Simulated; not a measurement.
All-electron atom: the tellurium ion Te2+ in [Kr] 4d10 5s2 5p2.

Method: Dirac Kohn-Sham, BLYP, spin-unpolarised, spherical densities, finite nucleus; open shells fill j = l - 1/2 first; Fermi nuclear charge, rms radius 4.7423 fm; computed with a radial shooting solver on a logarithmic mesh with Libxc functionals.

Energy parts (eV):
| part | energy |
|---|---|
| total | -184936.614 |
| kinetic | 195582.883 |
| electron-nucleus | -448291.788 |
| Hartree | 72566.104 |
| exchange-correlation | -4793.814 |

Orbitals (lengths in bohr, moments of r in powers of bohr; r(max) is where P^2 peaks; r(90%) holds 90 % of the orbital's charge):
orbital	occ.	eigenvalue (eV)	r(max)	r(90%)
1s1/2	2	-31628.36	0.01793	0.0500
2s1/2	2	-4864.826	0.1015	0.185
2p1/2	2	-4559.752	0.07793	0.165
2p3/2	4	-4285.131	0.08264	0.173
3s1/2	2	-983.0736	0.2928	0.474
3p1/2	2	-857.5813	0.2792	0.470
3p3/2	4	-806.4101	0.2898	0.486
3d3/2	4	-584.8533	0.2360	0.464
3d5/2	6	-574.1506	0.2390	0.469
4s1/2	2	-182.9531	0.7011	1.10
4p1/2	2	-139.8077	0.7212	1.17
4p3/2	4	-130.0555	0.7456	1.22
4d3/2	4	-61.2063	0.8053	1.47
4d5/2	6	-59.7300	0.8141	1.49
5s1/2	2	-32.3810	1.753	2.87
5p1/2	2	-22.7595	1.993	3.37
5p3/2	0	-21.6936	2.068	3.49
5d3/2	0	-10.2671	3.052	5.32
5d5/2	0	-10.1791	3.084	5.36
6s1/2	0	-10.4873	4.262	6.46

The highest occupied level is 5p1/2 at -22.760 eV. Summed over all electrons, <r^2> = 39.86 bohr^2, which gives a Langevin (diamagnetic) susceptibility term of -31.6 x 10^-6 cm^3/mol.

Timing: the run behind this needed 0.16 s (wall time) on one thread (processor not recorded).
